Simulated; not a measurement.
Values are calculated unless marked as measured or tabulated.
Species: Fl. Configuration: [Rn] 5f14 6d10 7s1.5 7p2.5 (fractional occupations, a model configuration). Code: a radial shooting solver on a logarithmic mesh with Libxc functionals. Model: Dirac Kohn-Sham, PBEsol, spin-unpolarised, spherical densities, finite nucleus; open shells fill j = l - 1/2 first; Fermi nuclear charge, rms radius 6.1 fm (estimated from 0.836 A^(1/3) + 0.57 fm).

Spin-orbit splittings of the eigenvalues, e(l+1/2) - e(l-1/2), with zeta = 2 splitting/(2l+1) and mean radii in bohr:

shell  occ.  splitting (eV)  zeta (eV)  <r> j=l-1/2  <r> j=l+1/2
2p        6           12010       8005      0.02993      0.04369
3p        6            2911       1941      0.09525       0.1198
3d       10           485.8      194.3       0.1020       0.1086
4p        6           834.3      556.2       0.2170       0.2616
4d       10           132.0      52.80       0.2527       0.2644
4f       14           39.07      11.16       0.2434       0.2488
5p        6           242.2      161.5       0.4436       0.5303
5d       10           33.84      13.54       0.5584       0.5838
5f       14           7.375      2.107       0.6668       0.6826
6p        6           52.65      35.10       0.9397        1.167
6d       10           4.315      1.726        1.490        1.607
7p      2.5           3.934      2.622        2.734        4.120

The calculation behind this took 0.2 s (wall time) on one thread (processor not recorded).
